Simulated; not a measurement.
Results of a calculation; reference values are marked as such.
The curium ion Cm39+, 57 electrons, occupied as [Kr] 4d10 4f11 (the NIST ground configuration).

Level of theory: scalar-relativistic Kohn-Sham, PBE, spin-unpolarised, spherical densities, point nucleus (a radial shooting solver on a logarithmic mesh with Libxc functionals).

Energy parts (eV):
total: -827294.36
kinetic: 997844.06
electron-nucleus: -2032104.82
Hartree: 219300.87
exchange-correlation: -12334.47

Orbitals (lengths in bohr, moments of r in powers of bohr; <r^-3> diverges for s and p1/2; r(max) is where P^2 peaks):
orbital  occ.  eigenvalue (eV)  <1/r>       <r^4>  <r^-3>    r(max)
1s          2        -130419.3  133.4   1.546e-07       -  0.007486
2s          2        -25936.67  31.44  0.00002071       -   0.04510
2p          6        -21441.93  25.52  0.00001980   57170   0.03908
3s          2        -7663.871  11.56   0.0007219       -    0.1279
3p          6        -6427.464  9.915   0.0008891   14200    0.1318
3d         10        -5437.791  9.151   0.0006857    1515    0.1079
4s          2        -2953.171  5.166     0.01315       -    0.2815
4p          6        -2538.133  4.523     0.01792    4063    0.3017
4d         10        -2154.700  4.132     0.02057   409.6    0.3018
4f         11        -1770.138  3.839     0.01820   97.49    0.2551

The highest occupied level is 4f at -1770.1 eV. For comparison, the ionisation energy in NIST's Atomic Spectra Database is 1730 eV (theoretical). In exact Kohn-Sham theory the highest level is minus the ionisation energy, but local and semilocal functionals leave it too shallow, through self-interaction and a potential that decays too fast; potentials with the right tail come closer. The density falls to 0.001 e/bohr^3 at r = 0.99 bohr.

Beside tabulated values, note that spin-unpolarised runs miss the spin-polarisation part of the exchange energy of open shells, and scalar-relativistic runs lack spin-orbit coupling.

The calculation behind this needed 0.16 s of wall time on one thread (processor not recorded).
